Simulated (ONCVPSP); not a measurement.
neodymium: ONCV pseudisation with PBE, scalar-relativistic reference atom.

- Element: Nd
- Generator: ONCVPSP 4.0.1
- Type: optimised norm-conserving Vanderbilt (ONCV)
- Functional: PBE
- Relativity: scalar-relativistic
- Frozen core: [Kr] 4d10
- Valence charge: 14
- Reference configuration: 4f4 5s2 5p6 5d1 6s1
- Partial waves: 5s+6s: rc 2.45 bohr, ncon 3, nbas 8, qcut 4.2 1/bohr, 2 projectors; 5p: rc 2.40 bohr, ncon 3, nbas 6, qcut 6.6 1/bohr, 2 projectors, debl 1.1 Ha; 5d: rc 2.95 bohr, ncon 4, nbas 9, qcut 3.6 1/bohr, 3 projectors, debl 2.9 Ha; 4f: rc 1.70 bohr, ncon 4, nbas 8, qcut 9.2 1/bohr, 2 projectors, debl 0.4 Ha
- Local potential: polynomial inside 1.50 bohr (lpopt 5, dvloc0 0 Ha)
- Core correction: Teter function, fcfact 4.75, rcfact 1.2

All-electron outer shells of the reference configuration (PBE, scalar-relativistic, ld1.x):

```csv
shell,level (eV),outermost node (bohr),outermost maximum (bohr)
4d,-115.63,0.29,0.62
5s,-39.29,0.72,1.32
5p,-20.99,0.77,1.50
6s,-3.09,1.78,3.88
5d,-1.28,0.88,2.29
4f,-0.68,–,0.67
```

(1) Does this generation succeed?

## Answers

(1) No. ONCVPSP 4.0.1 stopped with "sratom123: lschfb convergence ERROR n,l,iter= 4 3 4": the all-electron bound-state solver failed for one shell.

The ONCVPSP run behind this lasted 0.08 s of wall time on one thread (processor not recorded).
